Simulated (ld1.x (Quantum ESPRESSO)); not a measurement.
## Pseudopotential generation for silicon: PAW, PBE, non-relativistic.

| Quantity | Value |
| --- | --- |
| Element | Si (Z = 14) |
| Generator | ld1.x (Quantum ESPRESSO) 7.5 |
| Type | PAW |
| Functional | PBE |
| Relativity | non-relativistic |
| Frozen core | [He] |
| Valence charge | 12 |
| Reference configuration | 2s2 2p6 3s2 3p2 |
| Partial waves | 2s (bound): rcut 0.80, rcutus 1.05 bohr; 3s (bound): rcut 0.80, rcutus 1.05 bohr; 2p (bound): rcut 0.80, rcutus 1.00 bohr; 3p (bound): rcut 0.80, rcutus 1.00 bohr |
| Local potential | all-electron potential smoothed inside 0.85 bohr (lloc = -2) |
| Core correction | Bessel-smoothed model core inside 0.95 bohr |
| Augmentation charge | BESSEL, radius 0.80 bohr |

All-electron outer shells of the reference configuration (PBE, non-relativistic, ld1.x):

```csv
shell,level (eV),outermost node (bohr),outermost maximum (bohr)
1s,-1781.19,–,0.07
2s,-138.84,0.15,0.45
2p,-95.59,–,0.39
3s,-10.77,0.72,1.80
3p,-4.09,0.72,2.17
```

(1) Estimate the cutoffs (Ry, on a coarse ladder) from which the occupation-weighted sum of valence levels, in a spherical-Bessel basis at the reference potential, stays within 10 and 1 mRy of its value at 400 Ry.

(2) Does the potential have ghost states?

(3) Is the overlap operator S = 1 + Σ q|β⟩⟨β| positive definite (Bessel basis up to 400 Ry)?

(4) Which valence shell sets the plane-wave cutoff?

Answers

(1) 140 Ry and 200 Ry.

(2) No extra level below or beside the all-electron valence levels (s, p, d, f tested).

(3) Yes: its lowest eigenvalue is 0.12 (s channel).

(4) 3p: its level needs 160 Ry to come within 1 mRy, against 90 Ry for 3s.

Test run stopped at test 4 of 7 (negative rho), 3 before it not solved. Not counted: 2s2 2p6 3s2 3p1 (solver errors, printed error -1825 eV); 2s2 2p6 3s2 3p0 (solver errors, printed error -1576 eV); 2s2 2p6 3s1 3p0 (solver errors, printed error -1431 eV).

Timing: the calculation behind this took 1.4 s of wall time on one thread (processor not recorded).
